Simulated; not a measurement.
Two structures of C$_{2}$H$_{8}$BN, singlet, reached by relaxing down either side of one saddle point (PBE0-D4/def2-TZVP). Energies are electronic, without zero-point energy. Basis: def2-TZVPP and def2-QZVPP; cores frozen in the correlated methods. Extrapolation: Hartree–Fock as exp(−7.88 √X), correlation as X^−2.97. First:

```
12
angstrom
B -0.4636 0.5869 0.6610
C 0.6921 -0.2403 -0.0107
C 0.2079 -1.5393 -0.6554
N -0.6528 1.9406 0.4034
H -0.0699 2.4663 -0.2270
H -1.2260 0.0619 1.4300
H 1.4160 -0.4898 0.7777
H 1.2457 0.3593 -0.7439
H 1.0350 -2.1258 -1.0635
H -0.3173 -2.1657 0.0702
H -0.4888 -1.3418 -1.4748
H -1.3785 2.4876 0.8331
```

Second:

```tsv
atom	x (Å)	y (Å)	z (Å)
B1	-1.0305	1.3623	1.8386
C2	1.3004	-0.4323	-0.3282
C3	0.1413	-1.0067	-1.1230
N4	-1.9181	1.5215	0.9978
H5	1.2672	0.6598	-0.3128
H6	-0.1887	1.2112	2.6394
H7	1.2810	-0.7770	0.7091
H8	2.2637	-0.7271	-0.7521
H9	0.1681	-2.0991	-1.1350
H10	-0.8165	-0.7010	-0.6959
H11	0.1644	-0.6662	-2.1612
H12	-2.6325	1.6546	0.3232
```

Problem. Which bonds change from the first to the second?

Solution. C₂H₈BN ([CH3][CH2][BH][NH2]) → BNH₂ ([BH][NH]) + C₂H₆ (CC); bonds formed: C2–H5; bonds broken: B1–C2, N4–H5.

Problem. Give the saddle point's structure and its height above each. (To be estimated.)

Solution. The calculation gives: 3.472 eV above the first and 2.140 eV above the second (CCSD(T) at an estimated basis limit (MP2 extrapolated from triple and quadruple zeta, plus CCSD(T) − MP2 in triple zeta)).
```tsv
atom	x (Å)	y (Å)	z (Å)
B1	-0.5866	0.6985	0.8773
C2	0.7369	-0.0820	-0.0623
C3	0.1594	-1.3275	-0.7116
N4	-0.7862	1.9265	0.3784
H5	0.1504	1.0761	-0.2326
H6	-0.9886	-0.0819	1.6913
H7	1.3701	-0.2840	0.8047
H8	1.4166	0.4300	-0.7661
H9	0.9474	-2.0076	-1.0421
H10	-0.4825	-1.8719	-0.0165
H11	-0.4458	-1.0653	-1.5821
H12	-1.4913	2.5892	0.6617
```

The T1 diagnostic stays at or below 0.013.

Labels in which every atom is bracketed show which atoms are joined, not bond orders.

For scale, one of the runs: CCSD(T)/def2-TZVPP, 236 basis functions, launched by `dft run in.yaml --threads 4 --pin off --events-out ev --progress --plain --max-ram 9574MiB`. Time: 110 s of wall clock on 4 CPU threads of an Intel Xeon; the host was shared. Peak host memory: 4.5 GiB.
